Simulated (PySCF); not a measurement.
silylphosphine (H5PSi), singlet, geometry from GFN2-xTB. Base run: HF/STO-3G in PySCF.

Here is a job for PySCF.
```python
from pyscf import gto, scf

mol = gto.Mole()
mol.atom = '''
    Si   -1.05846784    0.09179922    0.22155758
    P     1.09953350   -0.07240592   -0.33991659
    H    -1.78374110   -0.88506019   -0.58934952
    H    -1.47836332    1.45493704   -0.09998404
    H    -1.30634760   -0.17269873    1.64099048
    H     1.32050240   -1.26744102    0.31993206
    H     1.57349692    0.67116259    0.72535376
'''
mol.basis = 'sto-3g'
mol.verbose = 5
mol.build()

mf = scf.RHF(mol)
mf.kernel()
mf.analyze()
```

Each row names what was changed in the base input (with any setting that the change needs).

```json
[
 {"change": "base", "ΔE vs base (eV)": "0.00", "<S^2>": "0.000", "SCF cycles": "7", "dipole (D)": "0.71"},
 {"change": "charge = 2; multiplicity = 1", "ΔE vs base (eV)": "23.12", "<S^2>": "0.000", "SCF cycles": "11", "dipole (D)": "-"},
 {"change": "charge = 1; multiplicity = 2", "ΔE vs base (eV)": "6.24", "<S^2>": "0.755", "SCF cycles": "11", "dipole (D)": "-"},
 {"change": "charge = 0; multiplicity = 5; reference = restricted open-shell", "ΔE vs base (eV)": "18.51", "<S^2>": "6.000", "SCF cycles": "10", "dipole (D)": "1.75"},
 {"change": "charge = 0; multiplicity = 5", "ΔE vs base (eV)": "18.47", "<S^2>": "6.004", "SCF cycles": "11", "dipole (D)": "1.75"},
 {"change": "charge = 0; multiplicity = 3", "ΔE vs base (eV)": "8.01", "<S^2>": "2.013", "SCF cycles": "12", "dipole (D)": "2.86"},
 {"change": "charge = 1; multiplicity = 4", "ΔE vs base (eV)": "16.24", "<S^2>": "3.754", "SCF cycles": "13", "dipole (D)": "-"},
 {"change": "reference = unrestricted", "ΔE vs base (eV)": "0.00", "<S^2>": "0.000", "SCF cycles": "9", "dipole (D)": "0.71"},
 {"change": "charge = -1; multiplicity = 2", "ΔE vs base (eV)": "10.37", "<S^2>": "0.756", "SCF cycles": "11", "dipole (D)": "-"}
]
```

Open shells are given as the SCF converged; they aren't shown to be the lowest states, and a large step between rows can be another state.

All states are at the same geometry, so the differences are vertical. Another spin state of an ion may lie lower. Anions depend strongly on diffuse functions, and one that lies above the neutral species isn't bound at this level. A row whose <S^2> is well above S(S+1) is a mixture of spin states.
